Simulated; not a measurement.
Results of a calculation; reference values are marked as such.
The lithium ion Li+, configuration 1s1.5 2s0.5 (fractional occupations, a model configuration).

Code: a radial shooting solver on a logarithmic mesh with Libxc functionals. Model: scalar-relativistic Kohn-Sham, OLYP, spin-unpolarised, spherical densities, finite nucleus; Fermi nuclear charge, rms radius 2.444 fm.

Energy parts (eV):
part                    energy
total                 -169.281
kinetic                168.536
electron-nucleus      -365.101
Hartree                 63.293
exchange-correlation   -36.008

Orbitals (lengths in bohr, moments of r in powers of bohr):
| orbital | occ. | eigenvalue (eV) | <r^4> |
|---|---|---|---|
| 1s | 1.5 | -73.5043 | 0.4386 |
| 2s | 0.5 | -10.1853 | 159.0 |
| 2p | 0 | -7.9180 | 198.8 |

The highest occupied level is 2s at -10.185 eV. Summed over all electrons, <r^2> = 5.368 bohr^2, which gives a Langevin (diamagnetic) susceptibility term of -4.25 x 10^-6 cm^3/mol.

Time and hardware: the run behind this took 0.05 s on one thread (processor not recorded).
